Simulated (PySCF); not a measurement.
Electron correlation in Al⁻ (aluminium, charge -1)

[Ne] 3s2 3p2, high-spin 3P determinant. Computed with PySCF 2.14 in dyall-acv3z, with the spin-free X2C one-electron Hamiltonian (Gaussian nucleus). Frozen: 1s2; 12 electrons correlated; the 18 highest virtual orbitals of each spin left out.

```
  level  correlation energy (mhartree)
   CCSD                        -356.73
    (T)                          -6.79
CCSD(T)                        -363.52
```

Diagnostics: T1 = 0.013, D1 = 0.0495, largest double amplitude 0.075.

Cost of the coupled-cluster step: roughly 90 core-seconds, for 12 correlated electrons.
